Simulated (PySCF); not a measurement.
The multiplicity was assumed; other spin states weren't computed. The geometry has D3d symmetry (within 0.05 Å) and had no frequency check at the DFT level, so a distortion to lower symmetry isn't ruled out.

Excitations are Tamm–Dancoff values on a coarser integration grid. The basis has no diffuse functions, so Rydberg states are missing or too high.

## Mg6O6 cluster started as a hexagonal prism (charge 0, multiplicity 1)

Calculation: PySCF 2.14.0 with CAM-B3LYP-D3(BJ)/def2-SVP // B3LYP-D3(BJ)/def2-SVP.

```
Item                                                               Result
-------------------------------------------  ----------------------------
HOMO                                                             -7.91 eV
dipole moment                                                      0.00 D
LUMO                                                             -0.87 eV
HOMO–LUMO gap                                                     7.05 eV
S1 excitation (TDA)                                               4.24 eV
S1 oscillator strength                                              0.000
brightest of the four lowest singlets (TDA)                       4.26 eV
vertical ionisation energy (Delta-SCF)                            8.50 eV
total energy                                                 -44942.03 eV
cost                                         very roughly 23 core-minutes
```

```xyz
12

Mg     1.8548    -0.0024     0.9642
O      0.9842     1.6994     1.0411
Mg    -0.9253     1.6052     0.9675
O     -1.9641     0.0003     1.0410
Mg    -0.9277    -1.6059     0.9640
O      0.9816    -1.7032     1.0374
O      1.9641    -0.0003    -1.0409
Mg     0.9276     1.6059    -0.9640
O     -0.9816     1.7032    -1.0374
Mg    -1.8548     0.0025    -0.9641
O     -0.9842    -1.6994    -1.0411
Mg     0.9252    -1.6052    -0.9675
```
